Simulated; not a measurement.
A set of 12 reactions (ligand exchange), with CCSD(T)/CBS values in kJ/mol:

```
                                                                    reaction      ΔE
                    `F[SiH2][NH][GeH3]` + CH₃OH → `CO[SiH2][NH][GeH3]` + H–F    45.9
   `[CH3][Mo]([CH3])(=[NH])=[NH]` + H–F → `[CH3][Mo](=[NH])(=[NH])[F]` + CH₄  -144.7
                              `C[Si](C)(N)Cl` + HCl → `C[Si](N)(Cl)Cl` + CH₄  -102.7
                      `F[SiH2][NH][GeH3]` + HCl → `Cl[SiH2][NH][GeH3]` + H–F    41.1
                                `C[Si](C)(N)Cl` + H₂S → `C[Si](C)(N)S` + HCl    50.3
    `FC(F)(F)C[O][AlH2]` + `[NH2][AlH2]` → `[AlH2][NH][AlH2]` + `OCC(F)(F)F`    41.9
  `[CH3][Mo]([CH3])(=[NH])=[NH]` + HCl → `[CH3][Mo](=[NH])(=[NH])[Cl]` + CH₄  -167.5
                               `C[Si](C)(N)Cl` + H–F → `C[Si](N)(F)Cl` + CH₄  -149.0
              `F[SiH2][NH][GeH3]` + `NB(O)F` → `NB(F)[O][GeH3]` + `N[SiH2]F`   -26.0
                               `C[Si](C)(N)Cl` + H₂S → `C[Si](C)(S)Cl` + NH₃    -1.6
`[F][Sn]([F])([F])[c]1ccccc1` + CH₃OH → `C[O][Sn]([F])([F])[c]1ccccc1` + H–F    20.7
            `F[SiH2][NH][GeH3]` + `CC(=O)O` → `CC(=O)[O][GeH3]` + `N[SiH2]F`   -23.8
```

Gas-phase electronic energies from the program, PBE0-D4/def2-TZVP geometries. CCSD(T)/CBS is the MP2 limit (def2-TZVPP, def2-QZVPP) plus CCSD(T) − MP2 in def2-TZVPP, frozen cores. This one scheme is used for every species. Functionals use def2-TZVPP. B3LYP here is the variant with VWN-RPA as its local correlation; programs differ in this. Elements past krypton have def2 core potentials. For Ge, Mo, Sn outer-core shells are correlated without core-valence functions, which leaves a few kJ/mol of doubt a bond. Scalar relativity is left out up to krypton. One conformer a species, not always the lowest. Close contacts that the SMILES don't draw, and that count in the energies: Al···F 2.25 Å in `FC(F)(F)C[O][AlH2]`.

(1) Give the mean, mean absolute and largest difference (level minus CCSD(T)/CBS, kJ/mol) for: r2SCAN-D4, B3LYP-D4, ωB97X-V, B2PLYP, PBE, r2SCAN, PBE0, B3LYP, MP2/def2-TZVPP, SCS-MP2/def2-TZVPP, CCSD/def2-TZVPP, MP2/def2-QZVPP, MP2/CBS(def2), CCSD/CBS(def2). (Estimate.)

The largest T1 diagnostic in the set is 0.022, for `[CH3][Mo]([CH3])(=[NH])=[NH]` (customary mark 0.02).

CCSD(T)/CBS is a level of theory with its own doubt, and the functionals carry their triple-zeta basis error, so these figures describe this set and don't rank the functionals.

## Answers

(1) The calculation gave: 
| level | mean | mean absolute | largest |
| --- | --- | --- | --- |
| r2SCAN-D4 | -2.0 | 5.9 | -21.1 |
| B3LYP-D4 | -1.4 | 4.6 | -16.5 |
| ωB97X-V | -0.5 | 5.0 | -19.7 |
| B2PLYP | -1.5 | 6.7 | -16.6 |
| PBE | -0.6 | 4.6 | -17.6 |
| r2SCAN | -2.0 | 6.6 | -22.7 |
| PBE0 | -0.2 | 3.5 | 12.3 |
| B3LYP | -0.8 | 8.9 | -24.6 |
| MP2/def2-TZVPP | -1.8 | 2.8 | -12.5 |
| SCS-MP2/def2-TZVPP | -1.3 | 3.3 | -10.2 |
| CCSD/def2-TZVPP | 1.2 | 3.2 | 6.8 |
| MP2/def2-QZVPP | -2.0 | 3.2 | -14.4 |
| MP2/CBS(def2) | -2.3 | 4.0 | -15.9 |
| CCSD/CBS(def2) | 0.7 | 1.7 | -3.2 |

Wall-clock times of runs on species here (2 to 19 atoms): PBE0-D4/def2-TZVPP single point (28 runs), 0.15 to 15 s each on 2 to 5 threads, plus one NVIDIA H100 GPU for 3 of the runs; B3LYP-D4/def2-TZVPP single point (28 runs), 0.25 to 15 s each on 2 to 5 threads, plus one NVIDIA H100 GPU for 3 of the runs; wB97X-V/def2-TZVPP single point (28 runs), 0.4 to 15 s each on 2 to 5 threads, plus one NVIDIA H100 GPU for 3 of the runs; PBE0-D4/def2-TZVP relaxation (28 runs), 0.6 s to 2.6 min each on 2 to 5 threads, plus one NVIDIA H100 GPU for 3 of the runs; MP2/def2-QZVPP single point (21 runs), 5.5 to 38 s each on 2 to 5 threads, plus one NVIDIA H100 GPU for 3 of the runs; PBE0-D4/def2-TZVP vibrational analysis (24 runs), 1.2 s to 5.7 min each on 2 to 5 threads, plus one NVIDIA H100 GPU for one of the runs. They ran on various AMD EPYC, Arm Neoverse and Intel Xeon processors (where recorded). Some hosts and some GPUs were shared, and the program was a development build.
